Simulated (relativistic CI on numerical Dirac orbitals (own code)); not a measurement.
Method of calculation: Dirac-Coulomb-Breit CI, separate exchange-only KLI orbitals for each configuration, QED by a radiative potential, unscaled Slater integrals (own radial code, finite nucleus).

Configurations in the expansion (outside the closed core [Ne]): 3s2.3p6.3d4, 3s2.3p5.3d5, 3s2.3p4.3d6, 3s.3p6.3d5, 3p6.3d6, 3s2.3p6.3d3.4s, 3s.3p5.3d6, 3s2.3p6.3d3.4p, 3s2.3p6.3d3.4d, 3s2.3p4.3d5.4s, 3s2.3p5.3d4.4s, 3s2.3p6.3d3.4f, 3s2.3p6.3d2.4s2, 3s2.3p4.3d5.4p, 3s2.3p6.3d2.4s.4p, 3s2.3p5.3d4.4p, 3s2.3p6.3d2.4s.4d, 3s2.3p5.3d3.4s2, 3s2.3p6.3d3.5s, 3s2.3p6.3d2.4p2, 3s2.3p6.3d3.5p, 3s2.3p6.3d2.4p.4d, 3s2.3p5.3d3.4s.4p, 3s.3p6.3d4.4s, 3s2.3p6.3d3.5d, 3s2.3p6.3d3.5g, 3s2.3p6.3d3.6s, 3s.3p6.3d3.4s2. Levels of other configurations are missing.

At this charge energies of transitions that change n are usually good to better than 1 %, and those within a shell (Δn = 0) to a few per cent.

Outline of the computed level scheme of Ts XCVI. Lowest level of each configuration: 3s2.3p6.3d4 3P_0 at 0.00 eV; 3s2.3p5.3d5 3F°_4 at 1172.58 eV.

Some strong electric-dipole decays among the lowest 45 levels: 3s2.3p5.3d5 3D°_1 → 3s2.3p6.3d4 3P_0 (1.4e+13 s⁻¹); 3s2.3p5.3d5 3G°_5 → 3s2.3p6.3d4 1G_4 (2.2e+12 s⁻¹); 3s2.3p5.3d5 3P°_2 → 3s2.3p6.3d4 3P_1 (2.2e+12 s⁻¹); 3s2.3p5.3d5 3D°_2 → 3s2.3p6.3d4 3P_1 (2.0e+12 s⁻¹); 3s2.3p5.3d5 3F°_2 → 3s2.3p6.3d4 3P_1 (1.1e+12 s⁻¹); 3s2.3p5.3d5 3F°_4 → 3s2.3p6.3d4 3F_3 (9.0e+11 s⁻¹); 3s2.3p5.3d5 3G°_5 → 3s2.3p6.3d4 1G_4 (7.9e+11 s⁻¹); 3s2.3p5.3d5 3D°_3 → 3s2.3p6.3d4 1D_2 (5.8e+11 s⁻¹).

LS names give the leading component of a level, which can be under half, so a name can repeat, a term be missing and a line seem to break the LS rules.

Time and hardware: the calculation behind this needed 23 s of wall time on one thread (processor not recorded).
